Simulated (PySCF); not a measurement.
Task: What does the PBE0-D3(BJ)/def2-SVP structure of [OsCp(CO)2(H2S)]+ (`[O+]#[C-]->[Os+2]1234(<-[SH2])(<-[C-]#[O+])<-[cH]5[cH]->1[cH]->2[cH-]->3[cH]->45`) look like in three dimensions? (Charge +1 and singlet state.)

Result: 
```
atom  x, y, z in Å
Os1    0.0548    0.0937   -0.4378
C2     0.3563   -0.9759    1.5457
C3    -1.0294   -0.5855    1.4415
C4    -1.0777    0.8286    1.3759
C5     0.2668    1.3323    1.3957
C6     1.1414    0.2031    1.5426
H7     0.7299   -1.9940    1.6524
H8    -1.8888   -1.2551    1.4545
H9    -1.9812    1.4347    1.3016
H10    0.5616    2.3807    1.4038
H11    2.2282    0.2477    1.6191
C12    1.6236    0.4376   -1.4625
O13    2.5898    0.6517   -2.0267
C14   -0.9684    1.1605   -1.6398
O15   -1.6093    1.8274   -2.3046
S16   -0.4164   -1.9473   -1.6416
H17   -1.2594   -1.6435   -2.6595
H18    0.6219   -2.1798   -2.4825
```

Orientation and origin are arbitrary. Atoms count from 1 in this order. The C–Os distances run from 1.905 Å (Os1–C12) to 2.274 Å (Os1–C2), a spread of 0.369 Å. The C–C distances run from 1.416 Å (C3–C4) to 1.443 Å (C2–C3), a spread of 0.027 Å. S16 (sulfur bonded to Os and 2 H) is pyramidal (angles 107.8°, 107.7° and 92.8°, sum 308.3°, 0.69 Å off the plane of its three neighbours). Os1 (osmium bonded to 7 C and S) has angles from 36.4° to 154.2°.

Bonds between heavy atoms (Å): Os1–C2 2.274, Os1–C3 2.273, Os1–C4 2.261, Os1–C5 2.223, Os1–C6 2.261, Os1–C12 1.905, Os1–C14 1.905, Os1–S16 2.416, C2–C3 1.443, C2–C6 1.417, C3–C4 1.416, C4–C5 1.436, C5–C6 1.436, C12–O13 1.139, C14–O15 1.139.

Level of theory: PySCF 2.14.0, PBE0-D3(BJ)/def2-SVP geometry optimisation, gas phase, def2 core potentials past Kr.

No PBE0-D3(BJ)/def2-SVP frequencies stand behind this structure, so it isn't proved a minimum. Torsions: Os1–C2–C3–Os1 0°, Os1–C2–C6–Os1 0°, Os1–C3–C4–Os1 0°, Os1–C4–C5–Os1 0°, Os1–C5–C6–Os1 0°.

Cost: the PBE0-D3(BJ)/def2-SVP geometry optimisation behind this (18 atoms in its input) needed 13 min of wall time on one thread of Arm Neoverse V1, with a peak memory of 1.1 GiB. The host was shared with other jobs, which can slow a run.
